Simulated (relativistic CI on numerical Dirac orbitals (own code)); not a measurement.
# Line list: Electric-dipole lines, Th⁴³⁺

These numbers are calculated, not measured: Dirac-Coulomb-Breit CI, orbitals from a KLI potential per configuration, QED by a radiative potential, unscaled Slater integrals (own radial code, finite nucleus).

Configuration list (outside the closed core [Ar] 3d10): 4s2.4p6.4d10.4f, 4s2.4p6.4d9.4f2, 4s2.4p6.4d10.5s, 4s2.4p5.4d10.4f2, 4s2.4p6.4d10.5p, 4s.4p6.4d10.4f2, 4s2.4p6.4d10.5d, 4s2.4p6.4d9.4f.5s, 4s2.4p6.4d10.5f, 4s2.4p6.4d9.4f.5p, 4s2.4p6.4d10.5g, 4s2.4p6.4d10.6s, 4s2.4p5.4d10.4f.5s, 4s2.4p6.4d10.6p, 4s2.4p6.4d9.4f.5f, 4s2.4p6.4d10.6d, 4s2.4p6.4d10.6f, 4s.4p6.4d10.5s2, 4s2.4p6.4d10.7s, 4s2.4p5.4d10.4f.5d, 4s2.4p6.4d10.7p, 4p6.4d10.4f3, 4p6.4d9.4f4, 4p5.4d10.4f4. Double excitations out of closed p, d and f shells are left out; levels of such configurations are missing from the list, as are those of other unlisted configurations, and high levels can miss mixing partners. These lack a partner that the ground configuration has and come out too high: 4s2.4p6.4d9.4f.5s, 4s2.4p6.4d9.4f.5p, 4s2.4p5.4d10.4f.5s, 4s2.4p6.4d9.4f.5f, 4s2.4p5.4d10.4f.5d.

```
λ vac (nm)                         Lower                            Upper   A (s⁻¹)        gf  Branching (%)
    1.2439   4s2.4p6.4d10.4f 2F°_7/2 [2]  4s2.4p5.4d10.4f.5s 2F_7/2 [371]  6.30e+12  1.17e+00           71.8
    1.2466   4s2.4p6.4d10.4f 2F°_5/2 [1]  4s2.4p5.4d10.4f.5s 2F_5/2 [354]  6.96e+12  9.73e-01           73.2
    1.2521   4s2.4p6.4d10.4f 2F°_5/2 [1]  4s2.4p5.4d10.4f.5s 2G_7/2 [349]  4.89e+12  9.20e-01           66.8
    1.2544   4s2.4p6.4d10.4f 2F°_7/2 [2]  4s2.4p5.4d10.4f.5s 2G_9/2 [362]  6.48e+12  1.53e+00           73.0
    1.3157   4s2.4p6.4d10.4f 2F°_5/2 [1]     4s2.4p6.4d10.5g 2G_7/2 [335]  3.19e+13  6.62e+00           95.9
    1.3326   4s2.4p6.4d10.4f 2F°_7/2 [2]     4s2.4p6.4d10.5g 2G_9/2 [336]  3.27e+13  8.70e+00           99.5
    1.4517   4s2.4p6.4d10.4f 2F°_5/2 [1]   4s2.4p6.4d9.4f.5p 2F_5/2 [272]  4.71e+12  8.92e-01           90.7
    1.4568   4s2.4p6.4d10.4f 2F°_5/2 [1]   4s2.4p6.4d9.4f.5p 2G_7/2 [264]  4.79e+12  1.22e+00           91.4
    1.4597   4s2.4p6.4d10.4f 2F°_7/2 [2]   4s2.4p6.4d9.4f.5p 2G_9/2 [289]  4.36e+12  1.39e+00           90.6
    1.5280   4s2.4p6.4d10.4f 2F°_7/2 [2]   4s2.4p6.4d9.4f.5p 2F_7/2 [236]  4.29e+12  1.20e+00           98.3
    1.5388   4s2.4p6.4d10.4f 2F°_7/2 [2]   4s2.4p6.4d9.4f.5p 2G_9/2 [231]  2.56e+12  9.09e-01           98.5
    1.5411   4s2.4p6.4d10.4f 2F°_5/2 [1]   4s2.4p6.4d9.4f.5p 2G_7/2 [223]  3.17e+12  9.04e-01           98.4
    3.2304   4s2.4p6.4d10.4f 2F°_5/2 [1]     4s2.4p6.4d9.4f2 2F_5/2 [107]  1.03e+13  9.70e+00          100.0
    3.2498   4s2.4p6.4d10.4f 2F°_5/2 [1]     4s2.4p6.4d9.4f2 2D_3/2 [105]  7.25e+12  4.59e+00          100.0
    3.2526   4s2.4p6.4d10.4f 2F°_7/2 [2]     4s2.4p6.4d9.4f2 2D_5/2 [109]  9.44e+12  8.99e+00          100.0
    3.2546   4s2.4p6.4d10.4f 2F°_7/2 [2]     4s2.4p6.4d9.4f2 2F_7/2 [108]  9.94e+12  1.26e+01           99.4
    3.2761   4s2.4p6.4d10.4f 2F°_5/2 [1]     4s2.4p6.4d9.4f2 2D_3/2 [104]  2.04e+12  1.31e+00          100.0
    3.3524   4s2.4p6.4d10.4f 2F°_7/2 [2]     4s2.4p6.4d9.4f2 2G_9/2 [106]  6.33e+12  1.07e+01          100.0
    3.4228   4s2.4p6.4d10.4f 2F°_5/2 [1]      4s2.4p6.4d9.4f2 2G_7/2 [98]  5.34e+12  7.50e+00          100.0
    3.9711   4s2.4p6.4d10.4f 2F°_5/2 [1]      4s2.4p6.4d9.4f2 4H_7/2 [53]  4.38e+11  8.28e-01           97.8
    4.0808  4s2.4p6.4d9.4f2 2L_17/2 [36]  4s2.4p5.4d10.4f2 2K°_15/2 [137]  1.46e+12  5.84e+00           71.6
    4.0817  4s2.4p6.4d9.4f2 4I_13/2 [24]  4s2.4p5.4d10.4f2 4H°_11/2 [130]  1.13e+12  3.38e+00           54.1
    4.0834   4s2.4p6.4d9.4f2 2K_13/2 [6]  4s2.4p5.4d10.4f2 2I°_11/2 [115]  1.52e+12  4.57e+00           73.7
    4.0836  4s2.4p6.4d9.4f2 4K_17/2 [22]  4s2.4p5.4d10.4f2 4I°_15/2 [127]  1.46e+12  5.84e+00           71.5
    4.0861    4s2.4p6.4d9.4f2 4G_7/2 [5]   4s2.4p5.4d10.4f2 4G°_7/2 [114]  6.20e+11  1.24e+00           30.4
    4.0888  4s2.4p6.4d9.4f2 4K_15/2 [17]  4s2.4p5.4d10.4f2 4I°_13/2 [123]  1.49e+12  5.22e+00           72.5
    4.0985    4s2.4p6.4d9.4f2 4F_3/2 [3]   4s2.4p5.4d10.4f2 4G°_5/2 [113]  7.21e+11  1.09e+00           35.7
    4.1018   4s2.4p6.4d9.4f2 4I_11/2 [9]   4s2.4p5.4d10.4f2 4H°_9/2 [117]  1.10e+12  2.78e+00           53.1
    4.1039  4s2.4p6.4d9.4f2 4H_13/2 [20]  4s2.4p5.4d10.4f2 4G°_11/2 [125]  1.32e+12  4.00e+00           64.4
    4.1419    4s2.4p6.4d9.4f2 4H_9/2 [7]   4s2.4p5.4d10.4f2 4G°_7/2 [114]  7.91e+11  1.63e+00           38.8
```

Terms are leading LS components. Brackets give the number of a level in order of energy, since labels repeat. The list gives strong lines, with weight on those to low levels, without lines whose two gauges differ by over a factor of 2.5, among the lowest 400 of 2364 levels, so that lines to higher ones, which can be the strongest, are missing. Levels whose partners in the same complex of configurations lie outside the list can be far off, and so can their lines. Rates are taken at the computed energies, electric ones in the length gauge.

At this charge energies of transitions that change n are usually good to better than 1 %, and those within a shell (Δn = 0) to a few per cent.

LS names give the leading component of a level, which can be under half, so a name can repeat, a term be missing and a line seem to break the LS rules.

Timing: the calculation behind this took 3.5 s (wall time) on one thread of Intel Xeon Platinum 8223CL (Skylake/Cascade Lake). The host was shared with other jobs.
